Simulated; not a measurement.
Results of a calculation; reference values are marked as such.
All-electron atom: Hs II in [Rn] 5f14 6d5 7s2. Code: a radial shooting solver on a logarithmic mesh with Libxc functionals. Model: Dirac Kohn-Sham, PBEsol, spin-unpolarised, spherical densities, point nucleus; open shells fill j = l - 1/2 first.

Normalised radial functions P(r) = r R(r) (large component), r in bohr:

```
   r/bohr * 5f7/2, o 7s1/2, + 6d3/2 (the largest magnitude, 1.18, reaches the edge; | marks zero, & curves that meet)
0.0008689                             &o
 0.001382                             &o
 0.002198                             &o
 0.003524                             &o
 0.005604                             &o
 0.008913                             &o
  0.01418                            o&
  0.02273                           o *+
  0.03614                           o |* +
  0.05748                             |o *+
  0.09216                             |  &    *
   0.1466                          +o |             *
   0.2331                        +  o |            *
   0.3707                      *      |   +o
   0.5944  *                        o |      +
   0.9453      *             + o      |
    1.503          +         *        |       o
     2.41                +          * |                o
    3.833                         +   *       o
    6.097                            +*o
```

5f7/2: eigenvalue -49.247 eV, 1 radial node at r = 0.324 bohr, <r> = 0.815 bohr, 90 % of the charge inside 1.25 bohr. 7s1/2: eigenvalue -15.579 eV, 6 radial nodes at r = 0.0110, 0.0478, 0.124, 0.269, 0.551, 1.21 bohr, <r> = 2.61 bohr, 90 % of the charge inside 3.76 bohr. 6d3/2: eigenvalue -14.988 eV, 3 radial nodes at r = 0.121, 0.313, 0.750 bohr, <r> = 1.90 bohr, 90 % of the charge inside 2.88 bohr.

The run behind this took 0.23 s of wall time on one thread (processor not recorded).
